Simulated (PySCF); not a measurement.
# Assigning NMR signals

Numbering as in the mapped SMILES `[CH2:1]=[C:2]1[SiH2:3][C@@H:4]([Cl:5])[C@H:6]1[F:7]` (H(Xn): hydrogen on atom n). Ha(Si3) is cis to Cl5 on the ring; Ha(C1) is cis to Si3; Hb(Si3) is trans to Cl5 on the ring; Hb(C1) is trans to Si3.

Computed data (PySCF 2.14): GIAO PBE0/pcSseg-1 shieldings, GFN2-xTB geometry. Non-relativistic Hamiltonian, one computed conformer, gas phase.

References, each an isolated molecule treated in the same way: ¹³C and ¹H against TMS.

Question: Assign these signals to the numbered atoms. ¹³C{¹H} NMR (computed): δ 156.5 (C), 140.8 (CH2), 93.0 (CH), 51.0 (CH).

Answer: 
156.5 → C2, fully substituted alkene carbon: as expected for a trigonal carbon in a double bond
140.8 → C1, terminal =CH2 carbon: as expected for a trigonal carbon in a double bond
93.0 → C6, allylic sp3 CH bonded to F: deshielded by the electronegative neighbour
51.0 → C4, sp3 CH bonded to Cl and Si: pulled downfield by the heteroatom

Question: Assign these signals to the numbered atoms. ¹H NMR (500 MHz, computed): δ 6.77 (m, 1H), 6.29 (m, 1H), 5.52 (m, 1H), 4.92 (m, 1H), 4.63 (m, 1H), 3.97 (m, 1H).

Answer: 
| δ (ppm) | atoms | environment | reason |
| --- | --- | --- | --- |
| 6.77 | Hb(C1) | hydrogen on a terminal =CH2 carbon | attached to an sp2 carbon and in the plane of the double bond |
| 6.29 | Ha(C1) | hydrogen on a terminal =CH2 carbon | – |
| 5.52 | H(C6) | hydrogen on an allylic sp3 CH bonded to F | its carbon carries F, an electronegative neighbour |
| 4.92 | Hb(Si3) | hydrogen on a silicon bonded to 2 C, in a 4-membered ring | – |
| 4.63 | Ha(Si3) | hydrogen on a silicon bonded to 2 C, in a 4-membered ring | – |
| 3.97 | H(C4) | hydrogen on an sp3 CH bonded to Cl and Si | its carbon carries Cl, hence the downfield position |

Carbons that carry Cl, above all several Cl atoms, come out too deshielded, partly because spin–orbit coupling is missing. Splittings by ¹⁹F in the carbon and heteronuclear signals aren't shown, as no couplings were computed. Shifts are as computed. Against solution values, carbons near 30 ppm lie about +3 ppm off and those near 130 ppm about +5 ppm; carbons on Cl a further +6 ppm. Of 1309 compounds with measured shifts, 239 miss one by over three times the rms of a fit or turn the order of signals round; such compounds aren't used in these exercises. No couplings were computed; multiplicities are counted from neighbouring protons, with m where these are inequivalent, close in shift, in a saturated or five-membered ring or joined by F or P, and br s for small geminal =CH2 splittings.

Time and hardware: the PBE0/pcSseg-1 NMR shielding run behind this (13 atoms in its input) took 41 s (wall time) on one thread of Arm Neoverse N1, with a peak memory of 0.74 GiB. The host was shared with other jobs.
